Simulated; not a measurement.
The program was given this input:
Input:
```yaml
crystal:
  periodic: [false, false, false]
  atoms:
    - {symbol: O, position_ang: [-0.99670430, -0.48679131, -0.02050171]}
    - {symbol: C, position_ang: [0.16260915, 0.52937802, -0.00703074]}
    - {symbol: O, position_ang: [1.22437017, 0.11575511, 0.11238354]}
    - {symbol: H, position_ang: [-0.70362568, -1.42889272, -0.05203392]}
    - {symbol: H, position_ang: [-0.30185128, 1.51257374, -0.07705403]}
    - {symbol: H, position_ang: [-1.79150481, -0.29165963, -0.56378237]}
basis:
  gaussian:
    orbitals: 6-31G__.json
total_charge: 1
magnetization: {spin_polarized: false}
correlation: {method: ccsd_t, electrons: outside_noble_gas}
accuracy: high
```
The basis file holds 6-31G** in the JSON format of the Basis Set Exchange.

What is the computed number of basis functions (CCSD(T)/6-31G** in the program)?

60

Give the coupled-cluster correlation energy (without the perturbative part) at the level CCSD(T)/6-31G**.

-0.5085 Eh

What MP2 correlation energy does CCSD(T)/6-31G** give?

-0.4958 Eh

What T1 diagnostic does CCSD(T)/6-31G** give?

0.016

What total energy does CCSD(T)/6-31G** give?

-189.5528 Eh
